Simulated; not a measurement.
Species: Bk+. Configuration: [Rn] 5f9 7s1. All-electron calculation, scalar-relativistic Kohn-Sham, PBEsol, spin-polarised, spherical densities, finite nucleus; open shells are filled with parallel spins first (spin-orbit coupling, left out, can overturn this in heavy ions); Fermi nuclear charge, rms radius 5.82 fm (estimated from 0.836 A^(1/3) + 0.57 fm). Program: a radial shooting solver on a logarithmic mesh with Libxc functionals.

Normalised radial functions P(r) = r R(r), r in bohr:

r	6p up	7s up
0.002538	0.0115	0.0419
0.003468	0.0185	0.0457
0.004775	0.0297	0.0469
0.006576	0.0469	0.0430
0.009056	0.0716	0.0313
0.01237	0.1032	0.0104
0.01704	0.1395	-0.0198
0.02346	0.1672	-0.0519
0.03231	0.1615	-0.0694
0.04415	0.0943	-0.0514
0.06079	-0.0464	0.0111
0.08372	-0.1978	0.0829
0.1153	-0.2130	0.0836
0.1575	0.0019	-0.0233
0.2169	0.2871	-0.1311
0.2987	0.2369	-0.0537
0.4114	-0.2143	0.1479
0.562	-0.4790	0.1524
0.7739	-0.0807	-0.1200
1.066	0.6162	-0.2982
1.468	0.9131	-0.0927
2.005	0.7033	0.3143
2.761	0.3325	0.5942
3.803	0.0951	0.5618
5.237	0.0144	0.3166
7.154	0.0010	0.1072
9.853	0.0000	0.0176

6p up: eigenvalue -31.145 eV, 4 radial nodes at r = 0.0554, 0.157, 0.359, 0.803 bohr, <r> = 1.67 bohr, 90 % of the charge inside 2.43 bohr. 7s up: eigenvalue -9.694 eV, 6 radial nodes at r = 0.0139, 0.0581, 0.149, 0.326, 0.684, 1.58 bohr, <r> = 3.56 bohr, 90 % of the charge inside 5.14 bohr.

Timing: the calculation behind this took 0.48 s (wall time) on one thread (processor not recorded).
